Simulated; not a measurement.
Calculated with an electronic-structure code (gas phase, PBE0-D4/def2-TZVP geometries, no zero-point term in ΔE). CCSD(T)/CBS is the MP2 limit (def2-TZVPP, def2-QZVPP) plus CCSD(T) − MP2 in def2-TZVPP, frozen cores. This one scheme is used for every species. DFT in def2-TZVPP. Scalar relativity is left out up to krypton. One conformer a species, not always the lowest.

Reaction (formal exchange of groups at a B–F bond): `COBF` + `[ZnH2]` → `CO[BH][ZnH]` + H–F

`COBF`:

Z-matrix (Å, degrees):
```
C
O 1 1.413
H 1 1.093 2 111.6
H 1 1.091 2 108.9 3 -120.7
H 1 1.091 2 108.9 3 120.7
B 2 1.339 1 121.8 3 -0.2
F 6 1.325 2 117.6 1 180.0
H 6 1.199 2 123.0 1 -0.0
```

`[ZnH2]`:

```xyz
3

Zn    0.000    0.000    0.000
H    -1.382   -0.432   -0.537
H     1.382    0.432    0.538
```

`CO[BH][ZnH]`:

Cartesian coordinates in Å:
```
C -1.451 0.210 0.768
O -0.402 0.391 -0.167
B 0.734 -0.333 -0.130
Zn 2.192 0.050 -1.578
H -1.618 1.150 1.298
H -2.362 -0.055 0.228
H -1.204 -0.579 1.484
H 0.821 -1.162 0.752
H 3.290 0.328 -2.655
```

H–F:

Cartesian coordinates in Å:
```
F 0.030 0.440 -0.131
H -0.030 -0.440 0.131
```

```tsv
level	ΔE (kJ/mol)	difference from CCSD(T)/CBS
LDA (SPW92)	175.8	5.7
PBE-D4	166.7	-3.4
r2SCAN0-D4	186.4	16.3
BHLYP-D4	191.8	21.7
ωB97X-V	182.0	11.9
BLYP	179.3	9.2
r2SCANh	185.8	15.7
LC-ωPBE	180.5	10.4
CCSD/def2-SVP	195.2	25.1
MP2/def2-TZVPP	176.2	6.1
CCSD(T)/def2-TZVPP	176.8	6.7
HF/def2-QZVPP	211.2	41.1
MP2/def2-QZVPP	172.3	2.2
SCS-MP2/def2-QZVPP	177.2	7.1
HF/CBS(def2)	211.2	41.1
CCSD/CBS(def2)	174.3	4.2
CCSD(T)/CBS	170.1	0
```

Largest T1 diagnostic among the species: 0.016.

At CCSD(T), def2-SVP lies +22.8 kJ/mol from the extrapolated value and def2-TZVPP +6.7 kJ/mol. In def2-TZVPP, CCSD(T) changes the Hartree–Fock value by −34.5 kJ/mol (the triples alone add −4.2 kJ/mol) and MP2 by −35.1 kJ/mol.

Wall-clock times of runs on species here (2 to 9 atoms): CCSD(T)/def2-QZVPP single point, 0.75 s on 2 threads; LC-wPBE/def2-TZVPP single point (2 runs), 1.6 to 1.9 s each on 2 to 4 threads; wB97X-V/def2-TZVPP single point (4 runs), 0.4 to 8 s each on 2 to 4 threads; PBE0-D4/def2-TZVP vibrational analysis (4 runs), 1.2 s to 1.7 min each on 2 to 4 threads. The processor was Arm Neoverse V2 (where recorded). Some hosts were shared, and the program was a development build.
